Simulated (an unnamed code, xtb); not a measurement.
Bond length: GFN2-xTB against PBE0 for 8 species with C–Si bonds (Å; each level at its own relaxed geometries; xtb for GFN2-xTB; the unnamed code for the rest; where no basis is named, def2-TZVP; DFT functionals carry a dispersion term only where D3 is named).

```json
[
 {"species": "C2H6Si (SMILES C=C[SiH3]), singlet", "quantity": "mean C–Si bond", "GFN2-xTB": "1.881", "PBE": "1.869", "PBE0": "1.860", "GFN2-xTB − PBE0": "+0.021"},
 {"species": "C2H7NSi (SMILES [H]/N=C\\[SiH2]C), singlet", "quantity": "mean C–Si bond", "GFN2-xTB": "1.904", "PBE": "1.893", "PBE0": "1.882", "GFN2-xTB − PBE0": "+0.022"},
 {"species": "CH6F2Si2 (SMILES F[SiH2][C@H](F)[SiH3]), singlet", "quantity": "mean C–Si bond", "GFN2-xTB": "1.916", "PBE": "1.901", "PBE0": "1.890", "GFN2-xTB − PBE0": "+0.026"},
 {"species": "CH9NSi2 (SMILES N[SiH2]C[SiH3]), singlet", "quantity": "mean C–Si bond", "GFN2-xTB": "1.896", "PBE": "1.881", "PBE0": "1.869", "GFN2-xTB − PBE0": "+0.027"},
 {"species": "CH7NSi (SMILES C[SiH2]N), singlet", "quantity": "mean C–Si bond", "GFN2-xTB": "1.894", "PBE": "1.876", "PBE0": "1.865", "GFN2-xTB − PBE0": "+0.029"},
 {"species": "C4H8Si, CC1=C[SiH2]C1 (Cs), singlet", "quantity": "mean C–Si bond", "GFN2-xTB": "1.904", "PBE": "1.883", "PBE0": "1.869", "GFN2-xTB − PBE0": "+0.035"},
 {"species": "SiO(CH3)2, singlet", "quantity": "mean C–Si bond", "GFN2-xTB": "1.895", "PBE": "1.870", "PBE0": "1.856", "GFN2-xTB − PBE0": "+0.039"},
 {"species": "[C3H9O2Si]+, CH3Si(OCH3)2+ with three-coordinate Si (Cs), singlet", "quantity": "mean C–Si bond", "GFN2-xTB": "1.866", "PBE": "1.829", "PBE0": "1.816", "GFN2-xTB − PBE0": "+0.050"}
]
```

Over these rows GFN2-xTB lies above PBE0 in 8 and below it in 0. Mean signed difference +0.031 Å (median +0.028), mean absolute 0.031 Å. Range: +0.021 (C2H6Si (SMILES C=C[SiH3]), singlet) to +0.050 ([C3H9O2Si]+, singlet); nearest: C2H6Si (SMILES C=C[SiH3]), singlet.

PBE0 is itself an approximate functional, so these are differences between two approximations. How the rows were picked: each rests on the lowest structure that PBE0 found for a species, here main-group singlets alone whose bonds of this kind lie within 0.06 Å of each other, and only if it has the bonds drawn (isomer and cluster sets apart). 59 such values of this class stand on points that pass the checks (modes over 15 cm⁻¹, clear bonding, no singlet with degenerate open orbitals and, where defined, T1 under 0.022 for singlets or 0.03 for open shells and <S²> within 0.1 of the pure value); species with a large T1 in CCSD(T) are not taken. For 47 of them GFN2-xTB reaches like points (same bonds, angles within 12°, torsions within 30°, angle sums at three-coordinate atoms within 8°) that pass too; the other 12 are left out, so the spread may be understated. These 8, one a species, are a random draw from those not tabulated elsewhere. Differences are taken before rounding.
